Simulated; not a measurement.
Species: C20H20Ga4 (charge 0, multiplicity 1).

Computed with PBE0-D3(BJ)/def2-SVP run with an electronic-structure code. No frequencies were computed at this level.

Input:
```yaml
crystal:
  periodic: [false, false, false]
  atoms:
    - { symbol: Ga, position_ang: [-0.117856, 1.347134, 1.705857] }
    - { symbol: C, position_ang: [2.580257, 1.478404, 1.81428] }
    - { symbol: C, position_ang: [2.266796, 2.002437, 0.549819] }
    - { symbol: C, position_ang: [1.561675, 3.201977, 0.737065] }
    - { symbol: C, position_ang: [1.44527, 3.424794, 2.119371] }
    - { symbol: C, position_ang: [2.07807, 2.358483, 2.786195] }
    - { symbol: H, position_ang: [3.202077, 0.609744, 2.002647] }
    - { symbol: H, position_ang: [2.634912, 1.625396, -0.402444] }
    - { symbol: H, position_ang: [1.261465, 3.887983, -0.045264] }
    - { symbol: H, position_ang: [1.040641, 4.310375, 2.58476] }
    - { symbol: H, position_ang: [2.238246, 2.282338, 3.850627] }
    - { symbol: Ga, position_ang: [1.781569, -1.213024, -0.129284] }
    - { symbol: C, position_ang: [2.203751, -3.088428, -1.929854] }
    - { symbol: C, position_ang: [0.810991, -2.906909, -1.965515] }
    - { symbol: C, position_ang: [0.552761, -1.645003, -2.523834] }
    - { symbol: C, position_ang: [1.784254, -1.041935, -2.827026] }
    - { symbol: C, position_ang: [2.80598, -1.934479, -2.465867] }
    - { symbol: H, position_ang: [2.715575, -3.99528, -1.646772] }
    - { symbol: H, position_ang: [0.066385, -3.652702, -1.714393] }
    - { symbol: H, position_ang: [-0.426716, -1.264736, -2.806467] }
    - { symbol: H, position_ang: [1.916363, -0.103957, -3.355869] }
    - { symbol: H, position_ang: [3.85922, -1.80101, -2.659255] }
    - { symbol: Ga, position_ang: [-0.157102, 1.456818, -1.608908] }
    - { symbol: C, position_ang: [-2.089582, 3.22122, -1.889889] }
    - { symbol: C, position_ang: [-2.511398, 2.102108, -2.632647] }
    - { symbol: C, position_ang: [-2.830402, 1.07785, -1.726886] }
    - { symbol: C, position_ang: [-2.614679, 1.563988, -0.427339] }
    - { symbol: C, position_ang: [-2.152616, 2.88597, -0.527017] }
    - { symbol: H, position_ang: [-1.864264, 4.197473, -2.2907] }
    - { symbol: H, position_ang: [-2.660709, 2.070142, -3.700894] }
    - { symbol: H, position_ang: [-3.276248, 0.121566, -1.978655] }
    - { symbol: H, position_ang: [-2.898222, 1.059332, 0.494271] }
    - { symbol: H, position_ang: [-1.984131, 3.561405, 0.302669] }
    - { symbol: Ga, position_ang: [-1.518271, -1.539181, 0.0343] }
    - { symbol: C, position_ang: [-2.36735, -2.604321, 2.309362] }
    - { symbol: C, position_ang: [-1.556704, -3.580185, 1.699174] }
    - { symbol: C, position_ang: [-0.225208, -3.135221, 1.756511] }
    - { symbol: C, position_ang: [-0.212477, -1.888339, 2.40167] }
    - { symbol: C, position_ang: [-1.535429, -1.557473, 2.737453] }
    - { symbol: H, position_ang: [-3.425088, -2.691169, 2.504715] }
    - { symbol: H, position_ang: [-1.885076, -4.547457, 1.351192] }
    - { symbol: H, position_ang: [0.648008, -3.703632, 1.459629] }
    - { symbol: H, position_ang: [0.676699, -1.345736, 2.716126] }
    - { symbol: H, position_ang: [-1.843035, -0.701251, 3.328387] }
basis:
  gaussian: { orbitals: def2-svp }
hamiltonian:
  xc: pbe0
  dispersion: d3bj
relax:
  max_steps: 150
  f_tol: 0.02
scf:
  lower_state_search: light
```

Output:

```
[...]
5744 factors; integrals over basis functions are off by at most 3.9e-4 eV
mean field -230484.44984582 eV, -8470.1473038625 hartree, gradient 2.6e-5 eV, S^2 0.000000; 0 other end points of the search recorded, 0 dependent functions left out
reference -230484.44990497 eV, -8470.1473060365 hartree; 132, 132 occupied and 376, 376 virtual orbitals, 5744 factors
relax step   9: F+E_penalty+E_count = -230485.87090321 eV  Δ(F+E_penalty+E_count) = -1.826e-2 eV  max|allowed force component| = 1.162e-1 eV/Å  Δτ_max = 0.1950 Å  (31 SCF iters, accepted)
these checks for a lower state are left out or cut short: starts, cluster_reference, orbital_swaps, neighbouring_geometries, increment
5744 factors; integrals over basis functions are off by at most 3.8e-4 eV
mean field -230484.46514710 eV, -8470.1478661744 hartree, gradient 1.3e-5 eV, S^2 0.000000; 0 other end points of the search recorded, 0 dependent functions left out
reference -230484.46520644 eV, -8470.1478683550 hartree; 132, 132 occupied and 376, 376 virtual orbitals, 5744 factors
relax step  10: F+E_penalty+E_count = -230485.88195319 eV  Δ(F+E_penalty+E_count) = -1.105e-2 eV  max|allowed force component| = 1.260e-1 eV/Å  Δτ_max = 0.1032 Å  (32 SCF iters, accepted)
these checks for a lower state are left out or cut short: starts, cluster_reference, orbital_swaps, neighbouring_geometries, increment
5744 factors; integrals over basis functions are off by at most 3.8e-4 eV
mean field -230484.48281714 eV, -8470.1485155363 hartree, gradient 2.0e-5 eV, S^2 0.000000; 0 other end points of the search recorded, 0 dependent functions left out
reference -230484.48287620 eV, -8470.1485177066 hartree; 132, 132 occupied and 376, 376 virtual orbitals, 5744 factors
relax step  11: F+E_penalty+E_count = -230485.89401770 eV  Δ(F+E_penalty+E_count) = -1.206e-2 eV  max|allowed force component| = 1.222e-1 eV/Å  Δτ_max = 0.1122 Å  (32 SCF iters, accepted)
these checks for a lower state are left out or cut short: starts, cluster_reference, orbital_swaps, neighbouring_geometries, increment
5744 factors; integrals over basis functions are off by at most 3.7e-4 eV
mean field evaluation 96: about -230484.4939 eV, gradient 2.0e-5 eV
mean field -230484.49387191 eV, -8470.1489217917 hartree, gradient 2.0e-5 eV, S^2 0.000000; 0 other end points of the search recorded, 0 dependent functions left out
reference -230484.49393039 eV, -8470.1489239406 hartree; 132, 132 occupied and 376, 376 virtual orbitals, 5744 factors
relax step  12: F+E_penalty+E_count = -230485.90548331 eV  Δ(F+E_penalty+E_count) = -1.147e-2 eV  max|allowed force component| = 1.433e-1 eV/Å  Δτ_max = 0.1228 Å  (31 SCF iters, accepted)
these checks for a lower state are left out or cut short: starts, cluster_reference, orbital_swaps, neighbouring_geometries, increment
5744 factors; integrals over basis functions are off by at most 3.7e-4 eV
mean field -230484.50784730 eV, -8470.1494353776 hartree, gradient 2.6e-5 eV, S^2 0.000000; 0 other end points of the search recorded, 0 dependent functions left out
reference -230484.50790549 eV, -8470.1494375162 hartree; 132, 132 occupied and 376, 376 virtual orbitals, 5744 factors
relax step  13: F+E_penalty+E_count = -230485.91894924 eV  Δ(F+E_penalty+E_count) = -1.347e-2 eV  max|allowed force component| = 1.217e-1 eV/Å  Δτ_max = 0.1089 Å  (32 SCF iters, accepted)
these checks for a lower state are left out or cut short: starts, cluster_reference, orbital_swaps, neighbouring_geometries, increment
5744 factors; integrals over basis functions are off by at most 3.8e-4 eV
mean field -230484.52568500 eV, -8470.1500909011 hartree, gradient 2.0e-5 eV, S^2 0.000000; 0 other end points of the search recorded, 0 dependent functions left out
reference -230484.52574304 eV, -8470.1500930339 hartree; 132, 132 occupied and 376, 376 virtual orbitals, 5744 factors
relax step  14: F+E_penalty+E_count = -230485.93533235 eV  Δ(F+E_penalty+E_count) = -1.638e-2 eV  max|allowed force component| = 1.492e-1 eV/Å  Δτ_max = 0.1522 Å  (32 SCF iters, accepted)
these checks for a lower state are left out or cut short: starts, cluster_reference, orbital_swaps, neighbouring_geometries, increment
5744 factors; integrals over basis functions are off by at most 3.9e-4 eV
mean field -230484.53524451 eV, -8470.1504422067 hartree, gradient 2.6e-5 eV, S^2 0.000000; 0 other end points of the search recorded, 0 dependent functions left out
reference -230484.53530244 eV, -8470.1504443356 hartree; 132, 132 occupied and 376, 376 virtual orbitals, 5744 factors
relax step  15: F+E_penalty+E_count = -230485.94390644 eV  Δ(F+E_penalty+E_count) = -8.574e-3 eV  max|allowed force component| = 1.472e-1 eV/Å  Δτ_max = 0.1271 Å  (31 SCF iters, accepted)
these checks for a lower state are left out or cut short: starts, cluster_reference, orbital_swaps, neighbouring_geometries, increment
5744 factors; integrals over basis functions are off by at most 4.0e-4 eV
mean field -230484.55819965 eV, -8470.1512857923 hartree, gradient 1.5e-5 eV, S^2 0.000000; 0 other end points of the search recorded, 0 dependent functions left out
reference -230484.55825768 eV, -8470.1512879248 hartree; 132, 132 occupied and 376, 376 virtual orbitals, 5744 factors
relax step  16: F+E_penalty+E_count = -230485.96160159 eV  Δ(F+E_penalty+E_count) = -1.770e-2 eV  max|allowed force component| = 1.676e-1 eV/Å  Δτ_max = 0.1109 Å  (32 SCF iters, accepted)
these checks for a lower state are left out or cut short: starts, cluster_reference, orbital_swaps, neighbouring_geometries, increment
5744 factors; integrals over basis functions are off by at most 4.0e-4 eV
mean field evaluation 128: about -230484.5738 eV, gradient 2.7e-4 eV
mean field -230484.57375425 eV, -8470.1518574134 hartree, gradient 2.1e-5 eV, S^2 0.000000; 0 other end points of the search recorded, 0 dependent functions left out
reference -230484.57381205 eV, -8470.1518595374 hartree; 132, 132 occupied and 376, 376 virtual orbitals, 5744 factors
relax step  17: F+E_penalty+E_count = -230485.97754142 eV  Δ(F+E_penalty+E_count) = -1.594e-2 eV  max|allowed force component| = 1.332e-1 eV/Å  Δτ_max = 0.0652 Å  (32 SCF iters, accepted)
these checks for a lower state are left out or cut short: starts, cluster_reference, orbital_swaps, neighbouring_geometries, increment
5744 factors; integrals over basis functions are off by at most 4.0e-4 eV
mean field -230484.58009668 eV, -8470.1520904934 hartree, gradient 2.5e-5 eV, S^2 0.000000; 0 other end points of the search recorded, 0 dependent functions left out
reference -230484.58015415 eV, -8470.1520926055 hartree; 132, 132 occupied and 376, 376 virtual orbitals, 5744 factors
relax step  18: F+E_penalty+E_count = -230485.98781114 eV  Δ(F+E_penalty+E_count) = -1.027e-2 eV  max|allowed force component| = 6.892e-2 eV/Å  Δτ_max = 0.1027 Å  (31 SCF iters, accepted)
these checks for a lower state are left out or cut short: starts, cluster_reference, orbital_swaps, neighbouring_geometries, increment
5744 factors; integrals over basis functions are off by at most 4.1e-4 eV
mean field -230484.58160745 eV, -8470.1521460134 hartree, gradient 9.0e-6 eV, S^2 0.000000; 0 other end points of the search recorded, 0 dependent functions left out
reference -230484.58166486 eV, -8470.1521481230 hartree; 132, 132 occupied and 376, 376 virtual orbitals, 5744 factors
relax step  19: F+E_penalty+E_count = -230485.99122981 eV  Δ(F+E_penalty+E_count) = -3.419e-3 eV  max|allowed force component| = 4.092e-2 eV/Å  Δτ_max = 0.0838 Å  (32 SCF iters, accepted)
these checks for a lower state are left out or cut short: starts, cluster_reference, orbital_swaps, neighbouring_geometries, increment
5744 factors; integrals over basis functions are off by at most 4.1e-4 eV
mean field -230484.58380885 eV, -8470.1522269132 hartree, gradient 1.4e-5 eV, S^2 0.000000; 0 other end points of the search recorded, 0 dependent functions left out
reference -230484.58386628 eV, -8470.1522290238 hartree; 132, 132 occupied and 376, 376 virtual orbitals, 5744 factors
relax step  20: F+E_penalty+E_count = -230485.99286692 eV  Δ(F+E_penalty+E_count) = -1.637e-3 eV  max|allowed force component| = 2.067e-2 eV/Å  Δτ_max = 0.0152 Å  (33 SCF iters, accepted)
these checks for a lower state are left out or cut short: starts, cluster_reference, orbital_swaps, neighbouring_geometries, increment
5744 factors; integrals over basis functions are off by at most 4.1e-4 eV
mean field -230484.58472593 eV, -8470.1522606152 hartree, gradient 1.3e-5 eV, S^2 0.000000; 0 other end points of the search recorded, 0 dependent functions left out
reference -230484.58478338 eV, -8470.1522627265 hartree; 132, 132 occupied and 376, 376 virtual orbitals, 5744 factors
relax step  21: F+E_penalty+E_count = -230485.99318229 eV  Δ(F+E_penalty+E_count) = -3.154e-4 eV  max|allowed force component| = 6.718e-3 eV/Å  Δτ_max = 0.0099 Å  (34 SCF iters, accepted)
5744 factors; integrals over basis functions are off by at most 4.1e-4 eV
mean field evaluation 160: about -230484.4796 eV, gradient 2.3e-1 eV
mean field -230484.58472593 eV, -8470.1522606152 hartree, gradient 1.3e-5 eV, S^2 0.000000; 1 other end points of the search recorded, 0 dependent functions left out
reference -230484.58478338 eV, -8470.1522627265 hartree; 132, 132 occupied and 376, 376 virtual orbitals, 5744 factors
Total energy: -230485.99323974 eV, -8470.2040225432 hartree
Atom 0 at     1.095300     1.148929     0.768046 Å, force     0.001116     0.002153     0.006718 eV/Å
Atom 1 at     3.100391     2.010485     1.802742 Å, force     0.001539     0.002502    -0.005936 eV/Å
Atom 2 at     2.889258     2.774578     0.624910 Å, force     0.003845    -0.001705     0.001462 eV/Å
Atom 3 at     1.693980     3.517687     0.793536 Å, force    -0.001634     0.000091    -0.001439 eV/Å
Atom 4 at     1.163877     3.213025     2.072114 Å, force     0.000157     0.000514    -0.001900 eV/Å
Atom 5 at     2.032334     2.282314     2.696836 Å, force    -0.002959    -0.004207     0.005189 eV/Å
Atom 6 at     3.937390     1.338595     1.989640 Å, force     0.001813    -0.000948    -0.000650 eV/Å
Atom 7 at     3.533712     2.788786    -0.253498 Å, force     0.001512    -0.001412     0.002780 eV/Å
Atom 8 at     1.253668     4.195146     0.062435 Å, force    -0.001654     0.001413     0.003467 eV/Å
Atom 9 at     0.246955     3.618145     2.499100 Å, force    -0.000122     0.001174    -0.001697 eV/Å
Atom 10 at     1.902846     1.851778     3.689348 Å, force     0.001565     0.000950    -0.002365 eV/Å
Atom 11 at     0.820673    -0.949687    -1.242731 Å, force     0.000615    -0.001435     0.000142 eV/Å
Atom 12 at     2.215285    -2.917605    -1.622783 Å, force    -0.003610     0.000256     0.003489 eV/Å
Atom 13 at     0.937101    -3.212010    -2.159601 Å, force    -0.000857    -0.001439    -0.001077 eV/Å
Atom 14 at     0.698242    -2.324124    -3.238379 Å, force     0.003835     0.000199    -0.003244 eV/Å
Atom 15 at     1.831891    -1.479912    -3.370642 Å, force    -0.003344    -0.002367    -0.001311 eV/Å
Atom 16 at     2.769347    -1.847454    -2.370299 Å, force     0.003009     0.004658    -0.000874 eV/Å
Atom 17 at     2.687964    -3.421042    -0.779952 Å, force    -0.001183    -0.000381    -0.000652 eV/Å
Atom 18 at     0.252093    -3.978645    -1.798548 Å, force     0.003263    -0.001149     0.001016 eV/Å
Atom 19 at    -0.197548    -2.295401    -3.857968 Å, force     0.002986     0.002010    -0.000482 eV/Å
Atom 20 at     1.962186    -0.692755    -4.112519 Å, force    -0.001508     0.001123    -0.000952 eV/Å
Atom 21 at     3.744172    -1.388903    -2.206974 Å, force    -0.002588    -0.001686    -0.001245 eV/Å
Atom 22 at    -1.302171     0.967200    -0.695405 Å, force    -0.001384     0.002183    -0.006296 eV/Å
Atom 23 at    -1.773952     3.064520    -1.854875 Å, force    -0.000606     0.000373     0.001883 eV/Å
Atom 24 at    -2.451837     2.029715    -2.547958 Å, force     0.003560    -0.003151    -0.005267 eV/Å
Atom 25 at    -3.441997     1.497206    -1.681888 Å, force    -0.002042     0.002045     0.005732 eV/Å
Atom 26 at    -3.373622     2.204780    -0.452918 Å, force    -0.003772    -0.001931    -0.001465 eV/Å
Atom 27 at    -2.344237     3.173184    -0.561987 Å, force     0.001442     0.000494     0.001241 eV/Å
Atom 28 at    -0.954635     3.666412    -2.246821 Å, force     0.000045     0.001074     0.001813 eV/Å
Atom 29 at    -2.248729     1.701360    -3.566845 Å, force    -0.001632     0.000265     0.002351 eV/Å
Atom 30 at    -4.135820     0.691757    -1.920216 Å, force    -0.001464    -0.001364     0.000677 eV/Å
Atom 31 at    -4.003108     2.034727     0.419989 Å, force    -0.000939    -0.001598    -0.002994 eV/Å
Atom 32 at    -2.037298     3.870688     0.216867 Å, force     0.001364     0.001695    -0.003217 eV/Å
Atom 33 at    -0.616718    -1.172542     1.168696 Å, force    -0.000337    -0.001685     0.000047 eV/Å
Atom 34 at    -2.348941    -2.503378     2.219076 Å, force    -0.004129     0.004551     0.000702 eV/Å
Atom 35 at    -1.603932    -3.393369     1.404305 Å, force     0.003743     0.001106    -0.003468 eV/Å
Atom 36 at    -0.289627    -3.472092     1.928727 Å, force     0.001359    -0.001058     0.000600 eV/Å
Atom 37 at    -0.219378    -2.630399     3.067041 Å, force    -0.003900    -0.000634     0.003142 eV/Å
Atom 38 at    -1.493498    -2.031217     3.248569 Å, force     0.003961    -0.001706     0.001321 eV/Å
Atom 39 at    -3.394807    -2.230973     2.080543 Å, force     0.002849    -0.001374     0.001202 eV/Å
Atom 40 at    -1.976112    -3.919716     0.525853 Å, force     0.001127    -0.000376     0.000765 eV/Å
Atom 41 at     0.527898    -4.066068     1.521088 Å, force    -0.003023    -0.001792    -0.001126 eV/Å
Atom 42 at     0.658027    -2.472001     3.693314 Å, force    -0.003258     0.001319     0.000759 eV/Å
Atom 43 at    -1.768219    -1.336217     4.041333 Å, force     0.001240     0.001249     0.001157 eV/Å
Dipole moment:     0.000015    -0.000782    -0.000225 e Å
```

Cost: very roughly 120 core-minutes.
